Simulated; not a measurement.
All-electron atom: Rf2+ in [Rn] 5f14 7s2.

Method: scalar-relativistic Kohn-Sham, r2SCAN, spin-polarised, spherical densities, finite nucleus; meta-GGA in the generalised Kohn-Sham scheme; Fermi nuclear charge, rms radius 5.95 fm (estimated from 0.836 A^(1/3) + 0.57 fm); computed with a radial shooting solver on a logarithmic mesh with Libxc functionals.

Energy parts (hartree):
| part | energy |
|---|---|
| total | -38464.9172 |
| kinetic | 48113.3714 |
| electron-nucleus | -99949.0186 |
| Hartree | 13962.7236 |
| exchange-correlation | -591.9936 |

Orbitals (lengths in bohr, moments of r in powers of bohr; r(90%) holds 90 % of the orbital's charge):
1s: occ. 2; eigenvalue (hartree) -5800.058; r(90%) 0.0211; <1/r> 156.3; <r> 0.01124; <r^2> 0.0001811
2s: occ. 2; eigenvalue (hartree) -1141.846; r(90%) 0.0741; <1/r> 36.95; <r> 0.04711; <r^2> 0.002659
2p: occ. 6; eigenvalue (hartree) -899.7419; r(90%) 0.0752; <1/r> 28.36; <r> 0.04576; <r^2> 0.002577
3s: occ. 2; eigenvalue (hartree) -300.3899; r(90%) 0.180; <1/r> 13.41; <r> 0.1221; <r^2> 0.01712
3p: occ. 6; eigenvalue (hartree) -234.8004; r(90%) 0.194; <1/r> 11.06; <r> 0.1294; <r^2> 0.01948
3d: occ. 10; eigenvalue (hartree) -188.3713; r(90%) 0.184; <1/r> 10.07; <r> 0.1187; <r^2> 0.01647
4s: occ. 2; eigenvalue (hartree) -82.71038; r(90%) 0.373; <1/r> 5.873; <r> 0.2614; <r^2> 0.07708
4p: occ. 6; eigenvalue (hartree) -61.35827; r(90%) 0.414; <1/r> 4.971; <r> 0.2872; <r^2> 0.09362
4d: occ. 10; eigenvalue (hartree) -43.57463; r(90%) 0.437; <1/r> 4.470; <r> 0.2967; <r^2> 0.1011
4f: occ. 14; eigenvalue (hartree) -26.09020; r(90%) 0.436; <1/r> 4.122; <r> 0.2851; <r^2> 0.09410
5s: occ. 2; eigenvalue (hartree) -20.15380; r(90%) 0.742; <1/r> 2.726; <r> 0.5272; <r^2> 0.3106
5p: occ. 6; eigenvalue (hartree) -13.27244; r(90%) 0.852; <1/r> 2.293; <r> 0.6009; <r^2> 0.4051
5d: occ. 10; eigenvalue (hartree) -7.04944; r(90%) 0.998; <1/r> 1.939; <r> 0.6887; <r^2> 0.5384
6s: occ. 2; eigenvalue (hartree) -3.59124; r(90%) 1.62; <1/r> 1.172; <r> 1.142; <r^2> 1.456
6p: occ. 6; eigenvalue (hartree) -1.94556; r(90%) 2.07; <1/r> 0.9001; <r> 1.439; <r^2> 2.329
5f: occ. 14; eigenvalue (hartree) -1.35436; r(90%) 1.46; <1/r> 1.414; <r> 0.9335; <r^2> 1.045
7s: occ. 2; eigenvalue (hartree) -0.74836; r(90%) 4.05; <1/r> 0.4411; <r> 2.848; <r^2> 9.021

The highest occupied level is 7s at -20.364 eV. The density falls to 0.001 e/bohr^3 at r = 4.27 bohr. For comparison, the ionisation energy in NIST's Atomic Spectra Database is 23.84 eV (theoretical). In exact Kohn-Sham theory the highest level is minus the ionisation energy, but local and semilocal functionals leave it too shallow, through self-interaction and a potential that decays too fast; potentials with the right tail come closer.

Beside tabulated values, note that scalar-relativistic runs lack spin-orbit coupling.

Timing: the run behind this took 0.31 s on one thread (processor not recorded).
